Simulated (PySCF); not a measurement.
Ranking problems on computed properties.

All species are isolated and taken at one optimised geometry, non-relativistic unless stated. Electronic properties by PySCF.

Dipoles, sizes and rotational constants follow the conformer. The torsions of the flexible species, by atom-mapped SMILES:
- `[CH2:1]=[CH:2][CH:3]1[CH2:4][SiH2:5][CH2:6]1`: C1–C2–C3–C4 125°
- `[F:1][CH:2]([F:3])[C:4]([F:5])([F:6])[C:7]([F:8])([F:9])[F:10]`: F1–C2–C4–F5 65°, C2–C4–C7–F8 -60°
- `[CH3:1][C:2]([CH3:3])([CH3:4])[NH:5][CH:6]=[O:7]`: C1–C2–N5–C6 60°, C2–N5–C6–O7 0°
- `[CH2:1]=[C:2]([CH3:3])[C@@H:4]1[CH2:5][SiH2:6]1`: C1–C2–C4–C5 -156°
- `[CH2:1]=[CH:2][SiH:3]1[CH2:4][CH2:5][CH2:6]1`: C1–C2–Si3–C4 132°
- `[CH3:1][C:2](=[O:3])[c:4]1[n:5][n:6][cH:7][n:8]1[CH3:9]`: C1–C2–C4–N5 0°
- `[CH:1]#[C:2][C@@:3]([F:4])([CH2:5][CH3:6])[SiH2:7][OH:8]`: C2–C3–C5–C6 -58°, C2–C3–Si7–O8 169°, H–O8–Si7–C3 -47°
- `[CH3:1][CH2:2][CH2:3][CH2:4][C:5]([NH2:6])=[O:7]`: C1–C2–C3–C4 180°, C2–C3–C4–C5 180°, C3–C4–C5–N6 180°, H–N6–C5–C4 0°, H–N6–C5–C4 180°

The conformers of `CN1CCOCC1` and `C[SiH]1CC=CC1` aren't listed.

(1) Rank by HOMO–LUMO gap, highest first (CAM-B3LYP/def2-SVPD at GFN2-xTB geometries).
A. `C=C(C)[C@@H]1C[SiH2]1`
B. `FC(F)C(F)(F)C(F)(F)F`
C. `CN1CCOCC1`
D. `CC(C)(C)NC=O`
E. `C=CC1C[SiH2]C1`

(2) Rank by dipole moment, lowest first (CAM-B3LYP/def2-SVPD at GFN2-xTB geometries).
A. `C1[SiH2]CC1C=C`
B. `CC(C)(C)NC=O`
C. `C=C(C)[C@@H]1C[SiH2]1`
D. `FC(F)C(C(F)(F)F)(F)F`
E. `CC(=O)c1nncn1C`
F. `C=C[SiH]1CCC1`

(3) Give the two extremes of that set in atomic units.

(4) Rank by electronic spatial extent ⟨r²⟩ about the centre of nuclear charge, highest first (CAM-B3LYP/def2-SVPD at GFN2-xTB geometries).
A. `CC(=O)C1=NN=CN1C`
B. `FC(F)C(F)(F)C(F)(F)F`
C. `[SiH]1(C=C)CCC1`
D. `C#C[C@@](F)(CC)[SiH2]O`

(5) By how much do the two ends of that ranking differ?

(6) Rank by smallest rotational constant, lowest first (GFN2-xTB).
A. `C1(C[SiH2]C1)C=C`
B. `C=C(C)[C@@H]1C[SiH2]1`
C. `FC(F)C(F)(F)C(F)(F)F`
D. `CCCCC(N)=O`
E. `CC(C)(C)NC=O`
F. `CC(=O)c1nncn1C`

(7) By how much do the two ends of that ranking differ?

(8) Rank by lowest singlet excitation, highest first (TDDFT CAM-B3LYP/def2-SVPD at GFN2-xTB geometries).
A. `C=CC1C[SiH2]C1`
B. `CC(C)(C)NC=O`
C. `C[SiH]1CC=CC1`
D. `CN1CCOCC1`
E. `FC(F)C(F)(F)C(F)(F)F`
F. `C=C(C)[C@@H]1C[SiH2]1`

(9) Rank by lowest triplet excitation (Tamm–Dancoff), highest first (TDA CAM-B3LYP/def2-SVPD at GFN2-xTB geometries).
A. `C=C[SiH]1CCC1`
B. `FC(F)C(F)(F)C(F)(F)F`
C. `CN1CCOCC1`
D. `C=C(C)[C@@H]1C[SiH2]1`

(10) Give the two extremes of that set in kJ/mol.

Results:

(1) B (13.18 eV), D (9.89 eV), E (9.65 eV), C (9.24 eV), A (8.18 eV).

(2) A (0.31 D), F (0.52 D), C (0.89 D), D (1.66 D), E (3.19 D), B (3.90 D).

(3) `C=CC1C[SiH2]C1`: 0.12 au; `CC(C)(C)NC=O`: 1.53 au.

(4) D (1247 bohr²), B (1119 bohr²), A (1105 bohr²), C (879 bohr²).

(5) By 368 bohr², between `C#C[C@@](F)(CC)[SiH2]O` and `C=C[SiH]1CCC1`.

(6) D (0.963 GHz), F (1.038 GHz), C (1.128 GHz), A (1.545 GHz), B (1.728 GHz), E (1.872 GHz).

(7) By 0.909 GHz, between `CC(C)(C)NC=O` and `CCCCC(N)=O`.

(8) E (9.51 eV), A (6.96 eV), C (6.70 eV), D (6.36 eV), B (5.72 eV), F (5.51 eV).

(9) B (8.99 eV), C (6.17 eV), A (4.29 eV), D (3.87 eV).

(10) `C=C(C)[C@@H]1C[SiH2]1`: 374 kJ/mol; `FC(F)C(F)(F)C(F)(F)F`: 868 kJ/mol.

Run times: 10 timed runs behind this (inputs of 11 to 18 atoms) took 35 s to 1.9 min of wall time each (median 73 s), on one thread of Arm Neoverse N1 or Arm Neoverse V1 (where recorded). Some hosts were shared, so the times are rough.
